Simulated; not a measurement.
All-electron atom: Og I in [Rn] 5f14 6d10 7s2 7p6 (a chosen configuration; the ground configuration is not known). Method: scalar-relativistic Kohn-Sham, PBE, spin-polarised, spherical densities, finite nucleus; Fermi nuclear charge, rms radius 6.14 fm (estimated from 0.836 A^(1/3) + 0.57 fm); computed with a radial shooting solver on a logarithmic mesh with Libxc functionals.

Normalised radial functions P(r) = r R(r), r in bohr:

```
   r/bohr * 7s (the largest magnitude, 0.903, reaches the edge; | marks zero)
0.0005825                             | *
0.0008021                             | *
 0.001096                             |  *
 0.001509                             |  *
 0.002062                             |  *
 0.002839                             |  *
 0.003879                             |  *
 0.005299                             | *
 0.007298                             |*
  0.00997                            *|
  0.01373                           * |
  0.01876                         *   |
  0.02583                         *   |
  0.03529                            *|
  0.04821                             |  *
  0.06639                             |     *
   0.0907                             |  *
   0.1249                         *   |
   0.1706                      *      |
    0.235                             |*
    0.321                             |         *
   0.4386                             | *
    0.604               *             |
   0.8251                     *       |
    1.136                             |             *
    1.552                             |                          *
    2.138                             |                    *
    2.921                             |         *
     3.99                             |  *
    5.495                             *
    7.507                             *
```

7s: eigenvalue -27.767 eV, 6 radial nodes at r = 0.00875, 0.0398, 0.105, 0.226, 0.453, 0.937 bohr, <r> = 1.79 bohr, 90 % of the charge inside 2.55 bohr.

Run time: the calculation behind this took 0.37 s (wall time) on one thread (processor not recorded).
